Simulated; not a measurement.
Stretching the Pb1–H2 bond in ClHPb (SMILES [Cl][PbH]) (multiplicity 1 held, fragments rigid). Energies count from the point at 1.863 Å.
Geometry at that point (charge 0, multiplicity 1):
```xyz
3

Pb    -0.218    -0.213     0.294
H     -1.378    -0.887    -0.999
Cl     1.133     1.077    -1.357
```

Restricted levels (R-, RO-) in cc, def2 and unpolarised 6-31G sets keep to the state of the molecule at rest. Unrestricted levels (U-) break spin symmetry where that is lower. Active spaces are followed from a long bond inwards. Curves can end on different states.

Correlated levels freeze the cores. Filled d and f shells under p-block atoms count as core.

Programs: an electronic-structure code (Gaussian basis) for Hartree–Fock, density functionals and correlated methods.  In def2 rows elements past Kr take small-core potentials, without spin–orbit coupling.

```tsv
level	energy at R = 5.961 Å (eV)
R-HF/def2-TZVPP	5.552
R-B3LYP/def2-TZVPP	3.925
U-B3LYP/def2-TZVPP	2.629
U-wB97X-V/def2-TZVPP	2.650
U-MP2/def2-TZVPP	2.384
U-SCS-MP2/def2-TZVPP	?
R-CCSD(T)/def2-TZVPP	1.857
U-CCSD(T)/def2-TZVPP	2.554
FIC-MRCISD+Q on CASSCF(2,2)/def2-TZVPP	2.572
```

The R-CCSD(T) value of 1.857 eV lies well below U-CCSD(T) and FIC-MRCISD+Q: coupled cluster on a closed-shell reference turns over at long bond lengths, which is a failure of the method and not the bond's true energy.

Task: Complete the blanks.

Result: 
- U-SCS-MP2/def2-TZVPP, energy at R = 5.961 Å (eV): 2.503

Doubts at one or more of the structures used: a restricted determinant that unrestricted orbitals would lower (R-HF/def2-TZVPP, R-B3LYP/def2-TZVPP, R-CCSD(T)/def2-TZVPP); a spin-contaminated determinant (U-B3LYP/def2-TZVPP, U-wB97X-V/def2-TZVPP, U-MP2/def2-TZVPP, U-SCS-MP2/def2-TZVPP, U-CCSD(T)/def2-TZVPP); other coupled-cluster roots lie near (R-CCSD(T)/def2-TZVPP); T1 above 0.05 (R-CCSD(T)/def2-TZVPP).

The program is a quantum-chemistry and plane-wave code.
